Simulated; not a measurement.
Consider the cleavage of the Si–B bond: `CB(F)[SiH2]O` + `C[SeH]` → `C[Se][SiH2]O` + `CBF`.

Computed with an electronic-structure code on PBE0-D4/def2-TZVP structures; ΔE is electronic, products minus reactants. CCSD(T)/CBS is the MP2 limit (def2-TZVPP, def2-QZVPP) plus CCSD(T) − MP2 in def2-TZVPP, frozen cores. This one scheme is used for every species. DFT in def2-TZVPP. B3LYP here is the variant with VWN-RPA as its local correlation; programs differ in this. For Se outer-core shells are correlated without core-valence functions, which leaves a few kJ/mol of doubt a bond. Scalar relativity is left out up to krypton. Each species was taken in one conformer, which may not be the lowest.

```json
{"level": "PBE-D4", "ΔE (kJ/mol)": "-92.2", "difference from CCSD(T)/CBS": "10.6"}
{"level": "r2SCAN-D4", "ΔE (kJ/mol)": "-99.1", "difference from CCSD(T)/CBS": "3.7"}
{"level": "PBE0-D4", "ΔE (kJ/mol)": "-96.4", "difference from CCSD(T)/CBS": "6.4"}
{"level": "B3LYP-D4", "ΔE (kJ/mol)": "-97.2", "difference from CCSD(T)/CBS": "5.6"}
{"level": "ωB97X-V", "ΔE (kJ/mol)": "-95.4", "difference from CCSD(T)/CBS": "7.4"}
{"level": "ωB97M-V", "ΔE (kJ/mol)": "-100.8", "difference from CCSD(T)/CBS": "2.0"}
{"level": "B2PLYP", "ΔE (kJ/mol)": "-99.6", "difference from CCSD(T)/CBS": "3.2"}
{"level": "PBE", "ΔE (kJ/mol)": "-90.1", "difference from CCSD(T)/CBS": "12.7"}
{"level": "r2SCAN", "ΔE (kJ/mol)": "-98.8", "difference from CCSD(T)/CBS": "4.0"}
{"level": "PBE0", "ΔE (kJ/mol)": "-94.7", "difference from CCSD(T)/CBS": "8.1"}
{"level": "B3LYP", "ΔE (kJ/mol)": "-93.7", "difference from CCSD(T)/CBS": "9.1"}
{"level": "HF/def2-TZVPP", "ΔE (kJ/mol)": "-102.0", "difference from CCSD(T)/CBS": "0.8"}
{"level": "MP2/def2-TZVPP", "ΔE (kJ/mol)": "-109.5", "difference from CCSD(T)/CBS": "-6.7"}
{"level": "SCS-MP2/def2-TZVPP", "ΔE (kJ/mol)": "-104.6", "difference from CCSD(T)/CBS": "-1.8"}
{"level": "CCSD/def2-TZVPP", "ΔE (kJ/mol)": "-96.9", "difference from CCSD(T)/CBS": "5.9"}
{"level": "CCSD(T)/def2-TZVPP", "ΔE (kJ/mol)": "-97.5", "difference from CCSD(T)/CBS": "5.3"}
{"level": "HF/def2-QZVPP", "ΔE (kJ/mol)": "-102.2", "difference from CCSD(T)/CBS": "0.6"}
{"level": "MP2/def2-QZVPP", "ΔE (kJ/mol)": "-112.6", "difference from CCSD(T)/CBS": "-9.8"}
{"level": "SCS-MP2/def2-QZVPP", "ΔE (kJ/mol)": "-107.4", "difference from CCSD(T)/CBS": "-4.6"}
{"level": "HF/CBS(def2)", "ΔE (kJ/mol)": "-102.3", "difference from CCSD(T)/CBS": "0.5"}
{"level": "MP2/CBS(def2)", "ΔE (kJ/mol)": "-114.8", "difference from CCSD(T)/CBS": "-12.0"}
{"level": "CCSD/CBS(def2)", "ΔE (kJ/mol)": "-102.2", "difference from CCSD(T)/CBS": "0.6"}
{"level": "CCSD(T)/CBS", "ΔE (kJ/mol)": "-102.8", "difference from CCSD(T)/CBS": "0"}
```

Largest T1 diagnostic among the species: 0.013.

The D4 term adds −3.6 kJ/mol with B3LYP and −1.7 kJ/mol with PBE0; it sums over pairs of atoms, weighted by their polarisabilities, and B3LYP, whose exchange is more repulsive, gets the larger term. From PBE to PBE0 (25 % exact exchange), in def2-TZVPP and without D4, ΔE moves by −4.6 kJ/mol.

CCSD(T)/CBS has its own doubt, a few kJ/mol and more with outer-core shells, so smaller differences from it don't rank the levels.

Wall times of runs on species here (6 to 11 atoms): PBE0-D4/def2-TZVPP single point (4 runs), 1.5 to 2.9 s each on 2 to 4 threads; B3LYP-D4/def2-TZVPP single point (4 runs), 2 to 4.7 s each on 2 to 4 threads; B97M-V/def2-TZVPP single point (2 runs), 4.8 to 6.5 s each on 2 threads; CCSD(T)/def2-QZVPP single point, 14 s on one NVIDIA H100 GPU, with 2 threads; PBE0-D4/def2-TZVP relaxation (4 runs), 9.5 to 56 s each on 2 to 4 threads; CCSD(T)/def2-TZVPP single point (4 runs), 12 s to 2.6 min each on 2 to 4 threads. They ran on AMD EPYC 7R13 or Arm Neoverse V2 (where recorded). Some hosts and some GPUs were shared, and the program was a development build.
